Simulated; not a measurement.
Start from `BN(C)C` and change one atom or group to get `C[N](C)[AlH2]`.

PBE0-D4/def2-TZVP geometries, multiplicity 1.

```csv
property,`BN(C)C`
HOMO energy (ωB97M-V/def2-TZVPP) / eV,-9.75
zero-point energy (PBE0-D4/def2-TZVP) / kJ/mol,275.3
HOMO energy (PBE0/def2-TZVPP) / eV,-7.44
HOMO–LUMO gap (PBE/def2-TZVPP) / eV,5.46
HOMO–LUMO gap (B3LYP/def2-TZVPP) / eV,7.15
LUMO energy (ωB97M-V/def2-TZVPP) / eV,1.90
```

(1) Give the same properties after the change, and the shifts. (Estimate.)

Answers

(1) The calculation gave: 
```csv
property,`C[N](C)[AlH2]`,shift
HOMO energy (ωB97M-V/def2-TZVPP) / eV,-8.76,0.99
zero-point energy (PBE0-D4/def2-TZVP) / kJ/mol,251.5,-23.8
HOMO energy (PBE0/def2-TZVPP) / eV,-6.47,0.97
HOMO–LUMO gap (PBE/def2-TZVPP) / eV,3.79,-1.67
HOMO–LUMO gap (B3LYP/def2-TZVPP) / eV,5.32,-1.83
LUMO energy (ωB97M-V/def2-TZVPP) / eV,0.82,-1.08
```

With PBE0 the HOMO rises by 0.97 eV and the LUMO falls by 0.93 eV, so the gap narrows by about 1.90 eV. PBE moves the HOMO by 0.93 eV and ωB97M-V by 0.99 eV.

B3LYP here is the variant with VWN-RPA as its local correlation; programs differ in this.

Positive LUMOs are unbound, so they and the gaps depend on the basis.

Wall-clock times of runs on species here (12 atoms): PBE0-D4/def2-TZVPP single point (2 runs), 6 s each; B97M-V/def2-TZVPP single point (2 runs), 16 to 20 s each; PBE0-D4/def2-TZVP relaxation (2 runs), 35 to 36 s each; PBE0-D4/def2-TZVP vibrational analysis (2 runs), 5 to 5.2 min each. They ran on 2 threads (processor not recorded). The program was a development build.
